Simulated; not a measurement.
Results of a calculation; reference values are marked as such.
The fluorine ion F2+, 7 electrons, occupied as [He] 2s2 2p2 3p1 (not the ground configuration).

Level of theory: Dirac Kohn-Sham, revPBE, spin-unpolarised, spherical densities, finite nucleus; open shells are shared between the two j in proportion to 2j + 1; Fermi nuclear charge, rms radius 2.8976 fm (a radial shooting solver on a logarithmic mesh with Libxc functionals).

Energy parts (eV):
part                     energy
total                 -2616.830
kinetic                2617.364
electron-nucleus      -5918.234
Hartree                 919.166
exchange-correlation   -235.127

Orbitals (lengths in bohr, moments of r in powers of bohr; r(max) is where P^2 peaks):
orbital      occ.  eigenvalue (eV)    <r^2>     <r>  r(max)
1s1/2           2        -730.2312  0.04175  0.1759  0.1143
2s1/2           2         -80.7616   0.9184  0.8802  0.7187
2p1/2    0.666667         -62.1725   0.8662  0.8352  0.6278
2p3/2     1.33333         -62.0734   0.8685  0.8364  0.6288
3p1/2    0.333333         -15.7631    10.03   2.957   2.652
3p3/2    0.666667         -15.7512    10.04   2.959   2.654

The highest occupied level is 3p3/2 at -15.751 eV. Summed over all electrons, <r^2> = 13.69 bohr^2, which gives a Langevin (diamagnetic) susceptibility term of -10.8 x 10^-6 cm^3/mol. The density falls to 0.001 e/bohr^3 at r = 3.95 bohr.

The calculation behind this took 0.08 s (wall time) on one thread (processor not recorded).
